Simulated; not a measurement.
Isolated molecules relaxed with PBE0-D4/def2-TZVP; ΔE leaves out vibrations. CCSD(T)/CBS adds triple-zeta CCSD(T) − MP2 to the extrapolated MP2 energy (def2 sets, frozen cores). DFT in def2-TZVPP. Elements past krypton have def2 core potentials. For I outer-core shells are correlated without core-valence functions, which leaves a few kJ/mol of doubt a bond. Each species was taken in one conformer, which may not be the lowest.

Reaction (substitution at a C–O bond): `CO[SiH2]O[SiH](O)O` + `OC(Cl)I` → `COC(Cl)I` + `O[SiH2]O[SiH](O)O`

`CO[SiH2]O[SiH](O)O`:

```xyz
15

C    -2.031    0.427    1.561
O    -0.928    0.145    0.726
Si    0.237    1.261    0.370
O     1.336    0.485   -0.529
Si    1.647   -1.025   -1.100
O     2.108   -0.988   -2.659
O     0.288   -1.915   -0.936
H    -2.688    1.179    1.110
H    -1.706    0.785    2.544
H    -2.601   -0.492    1.698
H    -0.357    2.385   -0.397
H     0.840    1.763    1.630
H     2.797   -1.571   -0.362
H     1.423   -0.900   -3.324
H    -0.363   -1.539   -0.331
```

`OC(Cl)I`:

Cartesian coordinates in Å:
```
O -1.164 -0.232 0.089
C 0.102 0.006 -0.315
Cl 1.194 -1.369 -0.023
I 0.946 1.803 0.593
H -1.177 -0.414 1.037
H 0.099 0.205 -1.381
```

`COC(Cl)I`:

Cartesian coordinates in Å:
```
C 0.469 0.744 -0.926
O 0.506 0.380 0.446
C -0.324 -0.640 0.765
Cl -2.055 -0.156 0.755
I 0.241 -1.377 2.694
H -0.506 1.161 -1.190
H 1.243 1.497 -1.061
H 0.683 -0.122 -1.562
H -0.257 -1.487 0.079
```

`O[SiH2]O[SiH](O)O`:

Z-matrix (Å, degrees):
```
Si
O 1 1.620
O 1 1.657 2 106.2
H 1 1.485 2 111.1 3 -118.7
H 1 1.481 2 109.1 3 119.0
Si 2 1.643 1 139.9 3 6.5
H 3 0.958 1 118.5 2 -148.3
O 6 1.633 2 108.2 1 -17.6
O 6 1.626 2 111.4 1 -138.7
H 6 1.471 2 108.4 1 105.6
H 8 0.964 6 115.0 2 17.7
H 9 0.958 6 117.7 2 79.2
```

```csv
level,ΔE (kJ/mol)
r2SCAN,-1.9
MP2/def2-TZVPP,-9.8
```

(1) What does CCSD(T)/CBS give? (Estimate.)

Largest T1 diagnostic among the species: 0.012.

Results:

(1) The program gave: -7.5 kJ/mol. The listed levels differ from it by 5.6, -2.3 kJ/mol.

In def2-TZVPP, CCSD(T) changes the Hartree–Fock value by −4.9 kJ/mol (the triples alone add −0.4 kJ/mol) and MP2 changes it by −7.1 kJ/mol.

CCSD(T)/CBS has its own doubt, a few kJ/mol and more with outer-core shells, so smaller differences from it don't rank the levels.

Wall times of runs on species here (6 to 15 atoms): PBE0-D4/def2-TZVPP single point (4 runs), 3.5 to 16 s each on 2 to 4 threads, plus one NVIDIA H100 GPU for 2 of the runs; PBE0-D4/def2-TZVP relaxation (4 runs), 31 s to 4.3 min each on 2 to 4 threads, plus one NVIDIA H100 GPU for 2 of the runs; CCSD(T)/def2-TZVPP single point (4 runs), 19 s to 4.7 min each on 2 to 4 threads, plus one NVIDIA H100 GPU for 2 of the runs; PBE0-D4/def2-TZVP vibrational analysis (2 runs), 2 to 2.7 min each on 2 to 4 threads. They ran on AMD EPYC 7R13 or Arm Neoverse V1. The hosts and some GPUs were shared, so the times are rough. The program was a development build.
